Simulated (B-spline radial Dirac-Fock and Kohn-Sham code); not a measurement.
X-ray lines that fill the K vacancy in Fr⁺

System: francium as Fr⁺, [Xe] 4f14 5d10 6s2 6p6.

Model: one-electron (LDA, Dirac) transition rates at Dirac-Fock energies. Program: a radial atomic solver.

```
 line  multipole  energy (eV)  width (meV)  share (%)
 K-L1         M1      82484.0         55.0     0.0758
  Kα2         E1      83223.7        21400       29.6
  Kα1         E1      86099.0        35300       48.7
 K-M1         M1      96469.7         17.5     0.0241
  Kβ3         E1      96802.0         3940       5.44
  Kβ1         E1      97460.7         7740       10.7
Kβ5''         E2      97992.4          124      0.171
 Kβ5'         E2      98127.5          146      0.202
Kβ2''         E1     100114.9          965       1.33
 Kβ2'         E1     100282.9         1940       2.67
 K-N4         E2     100521.0         34.8     0.0481
 K-N5         E2     100552.2         41.0     0.0566
 K-O2         E1     100943.4          213      0.294
 K-O3         E1     100979.1          423      0.584
 K-P2         E1     101111.7         32.6     0.0450
 K-P3         E1     101116.7         61.1     0.0843
```

The listed lines hold 100.0 % of the radiative rate. The radiative width is 72.5 eV in the length form and 74.1 eV in the velocity form; the two differ because the transition energies are not eigenvalue differences of the potential that gave the orbitals. Kα2/Kα1 is 0.608 and Kβ/Kα is 0.277.

Values without a named source are computed, but for edge energies of neutral atoms, which are taken from tables.
